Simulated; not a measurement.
C2H6F2Ge, SMILES `[CH3][GeH]([F])[CH2]F` at its PBE0-D4/def2-TZVP geometry, where that method's forces vanish. Charge 0, multiplicity 1.

```xyz
11

C    -1.4810   -0.5826   -0.4673
Ge    0.0561   -0.3183    0.6749
F     0.9029   -1.8476    0.7441
C     1.3425    0.9717   -0.0733
F     1.3266    0.9178   -1.4587
H    -2.0943    0.3199   -0.4923
H    -1.1437   -0.8070   -1.4794
H    -2.0840   -1.4112   -0.0956
H    -0.2732    0.0259    2.1402
H     2.3534    0.7389    0.2728
H     1.0947    1.9925    0.2345
```

Problem. What forces (eV/Å) does PBE-D4/def2-TZVPP give on these atoms? (An estimate is asked.)

Solution. Computed: 
```
C1  -0.056 -0.009 -0.041
Ge2 -0.208  0.362  0.091
F3   0.304 -0.563  0.025
C4   0.019  0.044  0.295
F5  -0.003 -0.026 -0.647
H6  -0.117  0.170 -0.005
H7   0.063 -0.040 -0.191
H8  -0.112 -0.154  0.071
H9  -0.051  0.043  0.189
H10  0.219 -0.054  0.110
H11 -0.058  0.226  0.103
```

Wall times of runs on this molecule (11 atoms): PBE-D4/def2-TZVPP single point, 3.2 s; PBE0-D4/def2-TZVPP single point, 4.2 s; PBE0-D4/def2-TZVP relaxation, 51 s. They ran on 4 threads of Arm Neoverse V1. The hosts were shared with other jobs. The program was a development build.
